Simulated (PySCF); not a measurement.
Bonds: Zn1-C2, Zn1-C6, Zn1-N10, Zn1-N15, N10-C11, N10-C12, N10-C13, C13-C14, C14-N15, N15-C16, N15-C17. C2 carries H3, H4, H5; C6 carries H7, H8, H9; C11 carries H18, H19, H20; C12 carries H21, H22, H23; C13 carries H24, H25; C14 carries H26, H27; C16 carries H28, H29, H30; C17 carries H31, H32, H33.

PySCF calculation with geometry: PBE0-D3(BJ)/def2-SVP and shieldings: GIAO B3LYP/pcSseg-1 (pcSseg-2 on Zn); one conformer, non-relativistic Hamiltonian, no solvent model, equivalent nuclei averaged.

δ = σ(ref) − σ, references computed at the same level: TMS for ¹³C (179.24 ppm) and ¹H (31.38 ppm); NH3 for ¹⁵N (263.54 ppm).

| atoms | nucleus | count | δ (ppm) |
| --- | --- | --- | --- |
| C2/C6 | ¹³C | 2 | -17.0 |
| N10/N15 | ¹⁵N | 2 | 50.3 |
| H24/H25/H26/H27 | ¹H | 4 | 2.13 |
| H3/H4/H5/H7/H8/H9 | ¹H | 6 | ? |
| C11/C12/C16/C17 | ¹³C | 4 | ? |
| H18/H19/H20/H21/H22/H23/H28/H29/H30/H31/H32/H33 | ¹H | 12 | 2.15 |
| C13/C14 | ¹³C | 2 | 57.3 |

Problem. Complete the table.

Solution. 
- C11/C12/C16/C17: 46.9 ppm, carbon bonded to N, 3 H
- H3/H4/H5/H7/H8/H9: -1.04 ppm, hydrogen on a carbon bonded to Zn

Shifts are as computed, not scaled to solution data. Of 1328 compounds with measured shifts, 309 miss one by over three times the rms of a fit or turn the order of signals round; such compounds aren't used in these exercises. Signals without a measured value on file couldn't be tested in this way. Experimental scales use liquid or dissolved standards, which lie at an offset from isolated NH3 (liquid NH3: subtract about 20 ppm).

Timing: the B3LYP/pcSseg-1 Zn:pcSseg-2 NMR shielding run behind this (33 atoms in its input) took 61 s (wall time) on 2 threads of Intel Xeon 6975P-C, with a peak memory of 2.7 GiB. The host was shared with other jobs, which can slow a run.
